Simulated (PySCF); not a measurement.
A calculation of NMR shieldings was started as follows.

```
$ OMP_NUM_THREADS=1 python run.py task.json out

{"job": {"kind": "hnmr", "xc": "PBE0", "basis": {"default": "pcSseg-1", "Tc": "us-x2c-TZVPall-2c"}, "rel": "so"}, "charge": 0, "multiplicity": 1}
Tc     0.076160     0.067647    -0.145652
S      0.036177     0.029824     2.371745
H     -0.928586    -0.900277     2.542563
C      0.125379     0.111014    -2.079369
O      0.151122     0.133046    -3.223942
C      2.062997     0.067772     0.040951
O      3.189840     0.062484     0.185309
C     -1.910413     0.059426    -0.036284
O     -3.042125     0.052449     0.073232
C      0.055746     2.053498     0.040813
O      0.036850     3.180243     0.185226
C      0.086610    -1.919336    -0.026068
O      0.090863    -3.049879     0.093655
```

Keys: rel nr, sf, so or ecp = non-relativistic, spin-free X2C, spin–orbit X2C, core potentials. Where two scalar SCFs are printed, the second keeps all basis functions and supplies the properties. Unless the job says otherwise: screened-nuclear two-electron spin–orbit term, Gaussian nuclei, grid level 2, density fitting; us- before a basis frees its s functions. Densities at nuclei with contracted s functions are some per cent off.

Output: (geometry: PBE0-D3(BJ)/def2-SVP)

```
spin-free SCF
coarse grid: 68760 points
cycle   1  E = -5248.0155074876  dE =  3.976e+00  |g| = 3.869e+00  |ddm| = 7.220e+00
cycle   2  E = -5211.1343836794  dE =  3.688e+01  |g| = 1.480e+01  |ddm| = 2.392e+01
cycle   3  E = -5245.1467511604  dE = -3.401e+01  |g| = 5.997e+00  |ddm| = 2.032e+01
cycle   4  E = -5249.7150798984  dE = -4.568e+00  |g| = 2.795e+00  |ddm| = 3.711e+00
cycle   5  E = -5250.8260153672  dE = -1.111e+00  |g| = 1.538e+00  |ddm| = 1.762e+00
cycle   6  E = -5251.1655217156  dE = -3.395e-01  |g| = 4.888e-01  |ddm| = 6.908e-01
cycle   7  E = -5251.1836090520  dE = -1.809e-02  |g| = 3.592e-01  |ddm| = 4.931e-01
cycle   8  E = -5251.2095952399  dE = -2.599e-02  |g| = 7.109e-02  |ddm| = 2.590e-01
cycle   9  E = -5251.2105243790  dE = -9.291e-04  |g| = 1.983e-02  |ddm| = 5.740e-02
cycle  10  E = -5251.2105646508  dE = -4.027e-05  |g| = 1.541e-02  |ddm| = 2.271e-02
cycle  11  E = -5251.2106060201  dE = -4.137e-05  |g| = 3.809e-03  |ddm| = 9.152e-03
cycle  12  E = -5251.2106089012  dE = -2.881e-06  |g| = 5.621e-04  |ddm| = 2.861e-03
final grid: 143424 points
cycle  13  E = -5251.2102836381  dE =  2.019e-08  |g| = 1.035e-03  |ddm| = 2.277e-03
cycle  14  E = -5251.2102830465  dE =  5.916e-07  |g| = 2.091e-03  |ddm| = 1.841e-03
cycle  15  E = -5251.2102838290  dE = -7.825e-07  |g| = 2.523e-04  |ddm| = 1.187e-03
cycle  16  E = -5251.2102838353  dE = -6.328e-09  |g| = 1.740e-04  |ddm| = 2.602e-04
cycle  17  E = -5251.2102838399  dE = -4.600e-09  |g| = 5.581e-05  |ddm| = 1.248e-04
converged SCF energy = -5251.2102838399
two-component SCF
cycle   1  E = -5250.9578486062  dE = -5.251e+03  |FDS-SDF| = 2.389e+01
cycle   2  E = -5251.5175058143  dE = -5.597e-01  |FDS-SDF| = 1.920e-01
cycle   3  E = -5251.5177690661  dE = -2.633e-04  |FDS-SDF| = 6.932e-03
cycle   4  E = -5251.5177785042  dE = -9.438e-06  |FDS-SDF| = 8.799e-03
cycle   5  E = -5251.5177867210  dE = -8.217e-06  |FDS-SDF| = 4.847e-03
cycle   6  E = -5251.5177924193  dE = -5.698e-06  |FDS-SDF| = 1.581e-03
cycle   7  E = -5251.5177935937  dE = -1.174e-06  |FDS-SDF| = 9.238e-04
cycle   8  E = -5251.5177938250  dE = -2.313e-07  |FDS-SDF| = 1.823e-04
cycle   9  E = -5251.5177938387  dE = -1.366e-08  |FDS-SDF| = 4.397e-05
converged, E = -5251.5177938387

Field gradients (au) and densities at the nuclei (bohr^-3)
atom        Vxx        Vyy        Vzz        centre      nuclear mean
  0 Tc     0.0362     0.1169    -0.1530      90204.530      89955.052
  1 S      0.5885     1.8141    -2.4026       2352.159       2352.122
  2 H     -0.1011    -0.1288     0.2299          0.345          0.345
  3 C      0.3507     0.3782    -0.7289        115.310        115.310
  4 O      0.0550     0.1270    -0.1820        282.842        282.841
  5 C      0.3826     0.4080    -0.7906        115.388        115.388
  6 O      0.1119     0.2191    -0.3310        282.895        282.895
  7 C      0.3829     0.4062    -0.7891        115.386        115.386
  8 O      0.1005     0.2154    -0.3159        282.890        282.889
  9 C      0.3828     0.4079    -0.7908        115.388        115.388
 10 O      0.1102     0.2198    -0.3299        282.895        282.894
 11 C      0.3835     0.4064    -0.7899        115.386        115.386
 12 O      0.0999     0.2175    -0.3174        282.890        282.889
without picture change
  0 Tc                          -0.1225                    163513.050

Core orbital energies (eV)
atom   shell        mean    spread
  0 Tc 1s       -20915.243   0.000
  0 Tc 2s        -3003.074   0.000
  0 Tc 3s         -530.942   0.000
  0 Tc 4s          -76.821   0.000
  0 Tc 5s          -21.580   0.000
  0 Tc 2p1/2     -2766.628   0.000
  0 Tc 2p3/2     -2648.595   0.017
  0 Tc 3p1/2      -439.790   0.000
  0 Tc 3p3/2      -419.783   0.044
  0 Tc 4p1/2       -49.650   0.000
  0 Tc 4p3/2       -46.674   0.123
  0 Tc 3d3/2      -258.755   0.035
  0 Tc 3d5/2      -254.985   0.046
  1 S  1s        -2429.617   0.000
  1 S  2s         -218.453   0.000
  1 S  3s          -19.458   0.000
  1 S  2p1/2      -161.934   0.000
  1 S  2p3/2      -160.675   0.142

vertical triplet (scalar unrestricted SCF): 2.897 eV

Shielding tensors (ppm)
atom      isotropic    diamagn.    paramagn.     s11        s22        s33       span
  0 Tc     1052.29     3902.92    -2850.63     888.78     929.85    1338.24     449.47
  1 S       913.53     1034.23     -120.70     705.80     776.81    1257.96     552.16
  2 H        34.31       29.38        4.94      23.94      32.19      46.81      22.86
  3 C       -21.14      256.50     -277.64    -171.26    -166.50     274.34     445.59
  4 O       -77.72      400.62     -478.33    -312.21    -293.68     372.74     684.94
  5 C       -23.82      257.84     -281.66    -174.14    -168.38     271.04     445.18
  6 O       -93.79      400.23     -494.02    -334.98    -309.45     363.06     698.05
  7 C       -24.60      258.61     -283.22    -177.03    -169.17     272.38     449.41
  8 O       -94.97      400.80     -495.77    -333.15    -306.32     354.57     687.72
  9 C       -23.72      257.87     -281.59    -173.98    -168.46     271.28     445.26
 10 O       -93.47      400.24     -493.72    -334.94    -308.54     363.06     698.00
 11 C       -24.34      258.59     -282.93    -176.66    -169.01     272.66     449.32
 12 O       -94.77      400.76     -495.53    -333.31    -305.67     354.68     687.99
```

The s functions of S are contracted here, so their own shieldings, densities and couplings are some per cent off.

Cost: 8.6 min wall time on 1 thread of an AMD EPYC 7R43 64-Core, shared host.
